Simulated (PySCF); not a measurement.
H2OSi, charge -1, doublet, at a GFN2-xTB geometry (a state made from the parent by changing its charge; the spin is typed, not shown lowest) (a gas-phase anion, which may not be bound at this level). Base run: PySCF with CASSCF(5,5)/6-31G*.

The PySCF input:
```python
from pyscf import gto, scf, mcscf
import numpy

mol = gto.Mole()
mol.atom = '''
    Si    0.07091324   -0.44269386    0.00090678
    O    -0.17484631    1.09152232   -0.00223580
    H    -0.99489296   -1.45914907   -0.01332660
    H     1.40087804   -1.07531549    0.01851802
'''
mol.basis = '6-31g*'
mol.charge = -1
mol.spin = 1
mol.verbose = 3
mol.build()

mf = scf.ROHF(mol)
mf.kernel()
mc = mcscf.CASSCF(mf, 5, 5)
mc.fix_spin_(ss=0.75)
mc.kernel()
occ = numpy.linalg.eigvalsh(mc.fcisolver.make_rdm1(mc.ci, mc.ncas, mc.nelecas))[::-1]
ss = mc.fcisolver.spin_square(mc.ci, mc.ncas, mc.nelecas)[0]
print('natural occupations', occ.round(4), ' <S^2>', round(ss, 4))
```

The base run was repeated with changes; each row names its change, and settings that it needs were set with it.

```
change                                            ΔE vs base (kcal/mol)                 natural occupations  <S^2> of the state
------------------------------------------------  ---------------------  ----------------------------------  ------------------
base                                                              0.000            1.98 1.98 1.00 0.03 0.01                0.75
active space = 5 electrons, 7 orbitals                              ___                                 ___                0.75
fix_spin_ = off                                                   0.000            1.98 1.98 1.00 0.03 0.01                0.75
state_average = 2 states                                          11.36                                   -                   -
active space = 7 electrons, 5 orbitals                              ___                                 ___                0.75
orbitals = fixed (CASCI)                                          18.31            2.00 1.99 1.00 0.01 0.00                0.75
active space = 7 electrons, 7 orbitals                           -44.10  1.97 1.97 1.97 1.01 0.03 0.03 0.02                0.75
solver = newton                                                   0.000            1.98 1.98 1.00 0.03 0.01                0.75
active space = 3 electrons, 3 orbitals                            17.62                      2.00 1.00 0.00                0.75
conv_tol = 1e-5                                                   0.002            1.98 1.98 1.00 0.03 0.01                0.75
orbitals = fixed (CASCI); correction = SC-NEVPT2                    ___            2.00 1.99 1.00 0.01 0.00                0.75
```

Question: Complete the blanks.

Answer: 
- active space = 5 electrons, 7 orbitals, ΔE vs base (kcal/mol): -21.31
- active space = 5 electrons, 7 orbitals, natural occupations: 1.97 1.97 1.00 0.02 0.02 0.00 0.00
- active space = 7 electrons, 5 orbitals, ΔE vs base (kcal/mol): 3.29
- active space = 7 electrons, 5 orbitals, natural occupations: 2.00 1.99 1.97 1.01 0.03
- orbitals = fixed (CASCI); correction = SC-NEVPT2, ΔE vs base (kcal/mol): -153.1

Active orbitals are taken around the Fermi level unless the row says otherwise; CASSCF can end in different local minima, and two programs can end on different orbitals. State-averaged rows give the lowest state.

Open shells are given as the SCF converged; they aren't shown to be the lowest states, and a large step between rows can be another state.

A gas-phase anion may not be bound at this level; its values then depend on the basis.
